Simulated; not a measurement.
Basis sets compared for Au(NCMe)Me (C₃H₆AuN). Charge 0, multiplicity 1. Geometry r2SCAN-D4/def2-SVP. The program on 4 threads of Arm Neoverse V1 on a shared host; times are rough, and most runs start from earlier orbitals.

```
atom    x (Å)    y (Å)    z (Å)
 Au1   0.6099  -1.2609  -0.3327
  N2  -0.2383   0.5569   0.1419
  C3  -0.7293   1.5732   0.4102
  C4  -1.3409   2.8417   0.7449
  H5  -1.4556   3.4570  -0.1603
  H6  -0.7134   3.3857   1.4669
  H7  -2.3335   2.6772   1.1905
  C8   1.4300  -3.0476  -0.7976
  H9   0.8064  -3.5902  -1.5284
 H10   1.5313  -3.6792   0.1014
 H11   2.4333  -2.9138  -1.2366
```

In the def2 sets Au takes a core potential; there is no spin–orbit coupling.

Binding counts from free atoms (Au doublet, N quartet, C triplet, H doublet) in the same basis, without a counterpoise term.

| level | functions | energy (Eh) | HOMO (eV) | LUMO (eV) | binding per atom (eV) | wall time |
| --- | --- | --- | --- | --- | --- | --- |
| PBE-D4/def2-SVP | 118 | -308.1170 | -5.28 | -1.40 | 4.12 | 1.1 s |
| PBE-D4/def2-TZVP | 200 | -308.3190 | -5.33 | -1.47 | 4.09 | 1.9 s |
| r2SCAN-D4/def2-TZVP | 200 | -308.4507 | -5.48 | -1.24 | 3.99 | 3.7 s |
| PBE0-D4/def2-SVP | 118 | -308.0808 | -6.19 | -0.45 | 4.01 | 1.4 s |
| PBE0-D4/def2-TZVP (with forces) | 200 | -308.2797 | -6.22 | -0.51 | 3.99 | 3.8 s |

(1) Estimate the rows for PBE-D4/def2-TZVPD, r2SCAN-D4/def2-TZVPD, PBE0-D4/def2-TZVPD.

Results:

(1) 
| level | functions | energy (Eh) | HOMO (eV) | LUMO (eV) | binding per atom (eV) | wall time |
| --- | --- | --- | --- | --- | --- | --- |
| PBE-D4/def2-TZVPD | 245 | -308.3201 | -5.34 | -1.50 | 4.10 | 2.8 s |
| r2SCAN-D4/def2-TZVPD | 245 | -308.4516 | -5.49 | -1.26 | 3.99 | 5.5 s |
| PBE0-D4/def2-TZVPD | 245 | -308.2806 | -6.23 | -0.54 | 3.99 | 3.7 s |
